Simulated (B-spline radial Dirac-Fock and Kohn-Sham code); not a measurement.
X-ray scattering factor of U⁷⁴⁺

System: uranium as U⁷⁴⁺, configuration [Ne] 3s2 3p6.

Input of the calculation (task.json; shells as n, l, electrons):

```json
{"items": [{
  "Z": 92,
  "q": 74,
  "cfg": [[1, 0, 2], [2, 0, 2], [2, 1, 6], [3, 0, 2], [3, 1, 6]],
  "A": 238,
  "rrms": 5.8571,
  "do": ["scatter"],
  "s": [0.0, 0.06, 0.07, 0.09, 0.11, 0.13, 0.15, 0.18, 0.22, 0.27, 0.32, 0.38, 0.46, 0.55, 0.66, 0.79, 0.94, 1.13, 1.36, 1.63, 1.95, 2.34, 2.8],
  "pz": [0, 0.1, 0.2, 0.3, 0.4, 0.5, 0.6, 0.8, 1.0, 1.2, 1.4, 1.6, 1.8, 2.0, 2.5, 3.0, 4.0, 5.0, 7.0, 10.0, 15.0, 20.0, 30.0, 40.0, 60.0, 100.0],
  "hv_scatter": [5000, 8047.8, 17479.3, 30000, 100000, 200000, 500000, 1000000]
}]}
```

Run with: `python xray_run.py task.json out`

Model: Dirac-Fock orbitals of the configuration average with a finite nucleus. Program: a radial B-spline solver. f₀ is the Fourier transform of the spherical electron density, S the Waller-Hartree incoherent function, and s = sin θ/λ.

```
s (Å⁻¹)      f₀      S
      0  18.000  0.000
   0.06  17.994  0.006
   0.07  17.992  0.009
   0.09  17.988  0.014
   0.11  17.981  0.021
   0.13  17.974  0.029
   0.15  17.965  0.039
   0.18  17.950  0.056
   0.22  17.926  0.084
   0.27  17.888  0.126
   0.32  17.843  0.176
   0.38  17.779  0.247
   0.46  17.678  0.360
   0.55  17.543  0.509
   0.66  17.347  0.722
   0.79  17.076  1.013
   0.94  16.715  1.394
   1.13  16.191  1.932
   1.36  15.475  2.641
   1.63  14.556  3.513
   1.95  13.409  4.547
   2.34  12.015  5.744
    2.8  10.491  7.018
```

f₀ starts at the number of electrons, 18. The sum of ⟨r²⟩ over the electrons is 0.2095 bohr².
